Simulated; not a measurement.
Values are calculated unless marked as measured or tabulated.
Exchange energies: the exact (Fock) value of the Kohn-Sham orbitals and density-functional approximations, as 100 (|E| - |E exact|)/|E exact|, negative where the magnitude is too small. Species: Sr [Kr] 5s2; Rf3+ [Rn] 5f14 7s1; Mg [Ne] 3s2; C2+ [He] 2s2. Level of theory: non-relativistic Kohn-Sham, PBE, spin-polarised, spherical densities, point nucleus (a radial shooting solver on a logarithmic mesh with Libxc functionals). Every spin shell is full or empty, so the densities are truly spherical. Functionals are evaluated on that one density, not self-consistently.

functional	Sr	Rf3+	Mg	C2+
exact (hartree)	-101.876	-527.299	-15.9554	-4.30517
LDA	-5.43	-3.35	-8.53	-12.83
RPBE	-0.17	-0.21	+0.31	+0.62
PW91	+0.02	+0.06	+0.04	-0.62
PW86	+0.01	-0.45	+0.83	+0.74
OPTX	+0.92	+2.22	+0.08	+0.01
WC	-0.95	-0.54	-1.60	-3.01
SOGGA	-2.50	-1.60	-3.63	-5.41
B86b	+0.06	0.00	+0.30	-0.09
G96	+0.32	+0.50	+0.18	-0.14
APBE	+0.41	+0.21	+0.86	+0.62
TPSS	-0.14	-0.47	+0.46	+0.51
revTPSS	-0.83	-0.86	-0.16	+0.30
MS2	-0.46	-0.66	+0.36	+0.58
Tao-Mo	-0.69	-0.81	+0.19	+0.67
MVS	+0.03	+0.04	-0.10	-0.54

Run times: 4 timed runs behind this took 0.2 to 0.74 s of wall time each, on one thread (processor not recorded).
